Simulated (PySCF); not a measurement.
**Spinor energies of Po⁷⁵⁺ (polonium, charge +75)**

Start: [He] 2s2 2p5; 2p1/2 filled at m_j = -1/2, +1/2; 2p3/2 filled at m_j = -1/2, +1/2, +3/2. Calculated with PySCF 2.14 in an uncontracted even-tempered set (16 s from 65 bohr⁻², ratio 2.4; 13 p from 85 bohr⁻², ratio 2.4; 5 d from 290 bohr⁻², ratio 2.6; 4 f from 430 bohr⁻², ratio 2.6): generalised Hartree-Fock with the X2C-1e Hamiltonian and a Gaussian nucleus; one run each with spin-orbit coupling (SO) switched off, then screened by Boettger's factors.

```json
{"spinor shell": "1s1/2", "electrons": "2", "ε, spin-free (eV)": "-101429.9", "ε, screened SO (eV)": "-101374.8", "weight of nominal j (screened SO)": "1.000", "rms radius, screened SO (bohr)": "0.0174"}
{"spinor shell": "2s1/2", "electrons": "2", "ε, spin-free (eV)": "-24189.4", "ε, screened SO (eV)": "-24173.9", "weight of nominal j (screened SO)": "1.000", "rms radius, screened SO (bohr)": "0.0692"}
{"spinor shell": "2p1/2", "electrons": "2", "ε, spin-free (eV)": "-21794.8", "ε, screened SO (eV)": "-23648.8", "weight of nominal j (screened SO)": "1.000", "rms radius, screened SO (bohr)": "0.0582"}
{"spinor shell": "2p3/2", "electrons": "3", "ε, spin-free (eV)": "-21794.8", "ε, screened SO (eV)": "-21087.7", "weight of nominal j (screened SO)": "1.000", "rms radius, screened SO (bohr)": "0.0662"}
```

```tsv
quantity	spin-free	screened SO
E (hartree)	-13894.68475	-13955.27110
M_J	3/2	3/2
⟨J²⟩	3.750	3.750
⟨L²⟩	2.000	2.046
⟨S²⟩	0.750	0.796
```

Each row is a mean over spinors that exchange with the open shell spreads.

Breit and QED terms are absent; they matter most for the inner s and p1/2 levels.

Densities and radii are taken from the X2C orbitals without a picture-change correction, which distorts them close to the nucleus.

Without spin-orbit coupling the j labels of p, d and f shells carry no meaning; the spin-free column gives the mean over the occupied spinors of each nl shell.

Time and hardware: two timed runs behind this needed 4.1 s of wall time each, on one thread of Arm Neoverse N1. The hosts were shared with other jobs, which can slow a run. Work shared with other runs, such as the integrals, isn't counted.
